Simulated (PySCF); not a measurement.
The 24-electron isoelectronic series, non-relativistic

Calculated with PySCF 2.14 from differences of total energies of unrestricted determinants, without spin-orbit coupling. Each ion has its own even-tempered basis scaled to its charge (16s10p7d4f3g for the first); frozen: [Ne]. Ionisation energies in eV.

```csv
ion,configuration,UHF,LDA,PBE,PBE0,r2SCAN,MP2 (outer shells),"NIST (with spin-orbit, Breit and QED)"
Pt⁵⁴⁺,[Ar] 3d6 (5D),5268.8,5270.6,5272.1,5271.8,5272.7,5269.9,5270 ± 5 (t)
Hg⁵⁶⁺,[Ar] 3d6 (5D),5634.5,5636.3,5637.8,5637.6,5638.5,5635.6,5636 ± 5 (t)
Pb⁵⁸⁺,[Ar] 3d6 (5D),6012.4,6014.0,6015.7,6015.4,6016.4,6013.4,6015 ± 6 (t)
Po⁶⁰⁺,[Ar] 3d6 (5D),6402.5,6404.1,6405.8,6405.5,6406.6,6403.5,6405 ± 10 (t)
Rn⁶²⁺,[Ar] 3d6 (5D),6804.5,6806.0,6807.8,6807.6,6808.7,6805.5,6807 ± 15 (t)
Ra⁶⁴⁺,[Ar] 3d6 (5D),7218.8,7220.2,7222.1,7221.9,7223.0,7219.8,7222 ± 24 (t)
Th⁶⁶⁺,[Ar] 3d6 (5D),7645.0,7646.4,7648.3,7648.1,7649.3,7645.9,7650 ± 40 (t)
U⁶⁸⁺,[Ar] 3d6 (5D),8083.4,8084.8,8086.8,8086.6,8087.8,8084.4,8090 ± 50 (t)
Pu⁷⁰⁺,[Ar] 3d6 (5D),8534.1,8535.4,8537.5,8537.2,8538.5,8535.0,8540 ± 60 (t)
Cm⁷²⁺,[Ar] 3d6 (5D),8996.6,8997.8,9000.0,8999.7,9001.0,8997.5,9000 ± 70 (t)
```

Each ion has its own basis, so a series isn't perfectly smooth.

NIST values marked (s) are semi-empirical, (t) theoretical. Open shells are high-spin determinants of the terms that Hund's rules give; for the heavier ions, far from LS coupling, these are not the ground levels.

All relativistic terms are absent from the calculated values; where these lie close to NIST, scalar and spin-orbit shifts of opposite sign can cancel.
